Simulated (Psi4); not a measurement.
C$_{3}$H$_{6}$Cl (SMILES CC[CH-]Cl), charge -1, singlet, geometry from GFN2-xTB (a gas-phase anion, which may not be bound at this level). Base run: PBE0/aug-cc-pVDZ (Psi4).

Here is a job for Psi4.
```
memory 2 GB

molecule {
-1 1
  C     0.87874214   -0.57746196    0.01178248
  C     2.36128716   -0.21090347    0.01892378
  C     0.05260727    0.70987802    0.08469850
  H     0.66331677   -1.19415500    0.89661526
  H     0.68416168   -1.22068093   -0.87379508
  H     2.99566787   -1.10167485    0.03968092
  Cl   -1.73162036    0.11908892    0.00897987
  H     2.61173789    0.36877995   -0.87023935
  H     2.58650261    0.40082008    0.89158272
  H     0.14033970    1.19332350   -0.92893097
}

set basis aug-cc-pvdz

energy('pbe0')
print_variables()
```

Variants of this job, named by their change:

| change | ΔE vs base (mEh) | basis functions | orbitals kept | SCF cycles |
|---|---|---|---|---|
| base | 0.000 | 150 | 150 | 10 |
| s_tolerance = 1e-4 (with s_orthogonalization canonical) | 0.040 | 150 | 149 | 10 |
| s_tolerance = 1e-5 (with s_orthogonalization canonical) | 0.000 | 150 | 150 | 10 |
| s_tolerance = 1e-6 (with s_orthogonalization canonical) | 0.000 | 150 | 150 | 10 |
| s_orthogonalization = symmetric | 0.000 | 150 | 150 | 10 |
| s_orthogonalization = partialcholesky | 0.000 | 150 | 150 | 10 |
| s_tolerance = 1e-2 (with s_orthogonalization canonical) | 8.989 | 150 | 128 | 9 |
| s_tolerance = 1e-3 (with s_orthogonalization canonical) | 2.091 | 150 | 140 | 10 |
| puream = off | -1.966 | 158 | 158 | 10 |

A gas-phase anion may not be bound at this level; its values then depend on the basis.
